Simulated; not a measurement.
Values are calculated unless marked as measured or tabulated.
All-electron atom: U12+ in [Xe] 4f14 5d10 6s1 6p(1/2: 1, 3/2: 0) (not the ground configuration). Level of theory: Dirac Kohn-Sham, relativistic LDA (MacDonald-Vosko exchange, VWN5 correlation), spin-unpolarised, spherical densities, finite nucleus; Fermi nuclear charge, rms radius 5.8571 fm (a radial shooting solver on a logarithmic mesh with Libxc functionals).

Normalised radial functions P(r) = r R(r) (large component), r in bohr:

r	5s1/2	5d3/2
0.0007295	0.1208	0.0000
0.001124	0.1594	0.0001
0.001717	0.2037	0.0002
0.002645	0.2506	0.0006
0.004074	0.2866	0.0017
0.006275	0.2866	0.0046
0.009666	0.2114	0.0128
0.01489	0.0240	0.0349
0.02275	-0.2476	0.0882
0.03505	-0.4387	0.2029
0.05398	-0.2244	0.3844
0.08315	0.4040	0.5094
0.1281	0.5286	0.2612
0.1957	-0.4648	-0.4195
0.3015	-0.7191	-0.6746
0.4643	0.8818	0.3065
0.7153	1.4165	1.2571
1.102	0.4796	0.8840
1.684	0.0402	0.2056
2.593	0.0004	0.0105
3.994	0.0000	0.0001

5s1/2: eigenvalue -487.83 eV, 4 radial nodes at r = 0.0155, 0.0639, 0.165, 0.375 bohr, <r> = 0.665 bohr, 90 % of the charge inside 0.937 bohr. 5d3/2: eigenvalue -280.19 eV, 2 radial nodes at r = 0.153, 0.420 bohr, <r> = 0.839 bohr, 90 % of the charge inside 1.21 bohr.

The calculation behind this took 0.19 s of wall time on one thread (processor not recorded).
